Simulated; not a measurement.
Two structures of CH3AlF2O, closed shell, reached by relaxing down either side of one saddle point (PBE0-D4/def2-TZVP). Energies are electronic, without zero-point energy. Basis: def2-TZVPP and def2-QZVPP; cores frozen in the correlated methods. Extrapolation: Hartree–Fock as exp(−7.88 √X), correlation as X^−2.97. First:

```tsv
atom	x (Å)	y (Å)	z (Å)
Al1	-0.8803	0.6121	1.1412
O2	0.1983	-0.3910	0.3760
C3	0.7621	-0.5670	-0.8940
H4	-0.0017	-0.7933	-1.6447
F5	-1.6428	1.8432	0.3749
F6	-1.2075	0.3745	2.7247
H7	1.3070	0.3249	-1.2196
H8	1.4648	-1.4032	-0.8585
```

Second:

```tsv
atom	x (Å)	y (Å)	z (Å)
Al1	-1.1072	0.4058	0.5741
O2	0.8367	0.1387	0.3157
C3	1.2984	-0.4534	-0.6350
H4	-1.6173	-0.3413	-0.7258
F5	-1.1489	2.0601	0.5768
F6	-1.2903	-0.3653	2.0267
H7	0.6427	-0.8761	-1.4098
H8	2.3857	-0.5684	-0.7228
```

(1) Which bonds change from the first to the second?

(2) Give the saddle point's structure and its height above each. (An estimate is asked for; the value comes from the calculation.)

No T1 diagnostic of these runs exceeds 0.017. The start structure is not quite a true minimum (one mode of 71i cm⁻¹).

## Answers

(1) CH₃AlF₂O ([CH3][O][Al]([F])[F]) → AlHF₂ ([F][AlH][F]) + CH₂O ([CH2][O]) (still joined by a long Al–O bond); bonds formed: Al1–H4; bonds broken: C3–H4; bonds weakened to dative contacts: Al1–O2.

(2) Computed: 199.2 kJ/mol above the first and 70.2 kJ/mol above the second (CCSD(T) at an estimated basis limit (MP2 extrapolated from triple and quadruple zeta, plus CCSD(T) − MP2 in triple zeta)).
```xyz
8
angstrom
Al -0.8922 0.3237 0.6050
O 1.0325 0.2170 0.5359
C 1.0818 -0.3179 -0.5811
H -0.9897 -0.7509 -0.6197
F -1.3050 1.8572 0.1625
F -1.2853 -0.2454 2.0971
H 0.8209 0.2268 -1.4973
H 1.5369 -1.3105 -0.7024
```

Such eliminations are a main way in which metal alkyl precursors decompose in metal-organic vapour deposition.

Labels in which every atom is bracketed show which atoms are joined, not bond orders.

For scale, one of the runs: CCSD(T)/def2-TZVPP, 208 basis functions, launched by `dft run in.yaml --threads 4 --pin off --events-out ev --progress --plain --max-ram 9574MiB`. The run took 55 s on 4 CPU threads of an Arm Neoverse V2 (shared host), with 3 GiB of host memory at its peak.
